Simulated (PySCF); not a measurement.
C6H11OP.
InChI=1S/C6H11OP/c1-4-6-8(3,7)5-2/h4-5H,1-2,6H2,3H3/t8-/m0/s1

Computed, not measured: TDDFT PBE0/def2-SVPD, vertical, gas phase, core orbitals frozen in the response (PySCF 2.14.0, density-fitted response routines). Isolated species at its GFN2-xTB geometry (one conformer only). Torsions of this conformer, `[CH2:1]=[CH:2][CH2:3][P@@:4]([CH3:5])(=[O:6])[CH:7]=[CH2:8]`: C1–C2–C3–P4 117°, C2–C3–P4–C5 -65°, C3–P4–C7–C8 -122°.

Predict the UV-vis stick spectrum at this level.

```tsv
state	E (eV)	λ (nm)	ν̃ (cm⁻¹)	f	main configurations (H = HOMO, L = LUMO)
S1	5.63	220.0	45450	0.066	H→L (84%)
S2	5.82	213.0	46950	0.014	H-1→L (90%), H→L (8%)
S3	6.39	193.9	51560	0.063	H→L+1 (82%)
S4	6.58	188.5	53060	0.093	H-2→L (82%)
S5	6.72	184.6	54180	0.0074	H-1→L+1 (95%)
S6	6.82	181.8	55010	0.012	H→L+2 (95%)
```

Triplets (Tamm–Dancoff): T1 4.31 eV, H→L+1 (35%), H→L (19%), H-3→L (11%); T2 4.38 eV, H-3→L (62%), H→L+1 (19%), H-2→L+1 (8%).

The lowest singlet comes at 220 nm (544 kJ/mol) in the ultraviolet; it is of moderate strength; its leading configuration is HOMO→LUMO (84%). The strongest level in the table is S4 at 6.58 eV (188 nm, f = 0.093). Löwdin shares by element: HOMO carbon 49% or more, oxygen 24% (atoms not listed hold the other 27%); LUMO carbon 65% or more, phosphorus 6%, hydrogen 5% or more (atoms not listed hold the other 23%). Orbital energies (eV): HOMO-3 -8.47, HOMO-2 -8.16, HOMO-1 -7.79, HOMO -7.31, LUMO -0.67, LUMO+1 -0.01, LUMO+2 0.54. The listed states span 1.19 eV, and the widest gap between neighbours is 0.57 eV (S2 to S3). The oscillator strengths of these states sum to 0.254; summed over the whole spectrum of an exact calculation they would give the number of electrons, 70 (Thomas–Reiche–Kuhn). No computed singlet lies in the visible range (380 to 750 nm); the lowest, at 220 nm, stands 2.37 eV above its violet end (3.26 eV). Singlets were solved by full linear response, triplets in the Tamm–Dancoff approximation.

Run time: the TDDFT PBE0/def2-SVPD run behind this (19 atoms in its input) took 83 s (wall time) on one thread of Arm Neoverse N1, with a peak memory of 1 GiB. The host was shared with other jobs.
